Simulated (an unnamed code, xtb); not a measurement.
One start relaxed at several levels (xtb for GFN2-xTB, else the unnamed code in def2-TZVP; correlated levels with the program's default frozen cores; the unnamed code runs restricted): SiH2(Me)2 (intended: SMILES C[SiH2]C), every atom displaced at random, sigma 0.10 A.

```xyz
11

Si     0.3574    -0.4206    -0.7385
C     -0.7857     1.0880    -0.8046
C      0.2158    -0.7105     1.4417
H      1.7069    -0.1182    -0.9834
H     -0.1449    -1.4375    -1.3178
H     -1.8074     0.8714    -0.7087
H     -0.4796     1.4588    -1.9558
H     -0.2781     1.9358    -0.4117
H      0.9703    -1.6213     1.8287
H     -0.6519    -0.9412     1.6989
H      0.8972    -0.1048     1.9513
```
Charge 0, spin multiplicity 1.

MP2 started from a stationary point reached with PBE0/def2-TZVP. Bonds are judged by distance (1.2 times the sum of covalent radii, 1.32 for bridging hydrogen, 1.5 where pieces are held stiffly; atoms across a flat four-ring of two O, N, S or halogen bridges, and doubly bridged s-block atoms, are not joined).

```tsv
level	first stationary point	lowering from it (kcal/mol)	final structure	point group	C–Si bonds (Å)	C–H bonds (Å)	Si–H bonds (Å)	lowest mode (cm⁻¹)	rough cost (core-s, shared machine)
GFN2-xTB	minimum	0.0	same bonds	C2v	1.899	1.086 to 1.087	1.470	117	-
PBE	minimum	0.0	same bonds	C2v	1.884	1.100	1.500	152	60
PBE0	minimum	0.0	same bonds	C2v	1.873	1.092 to 1.093	1.491	155	80
MP2	minimum	0.0	same bonds	C2v	1.874	1.091 to 1.092	1.483	159	200 (from a pre-relaxed start)
```

GFN2-xTB: Another start of this set ends 3.34 kcal/mol lower at this level (CC[SiH3]; Cs).
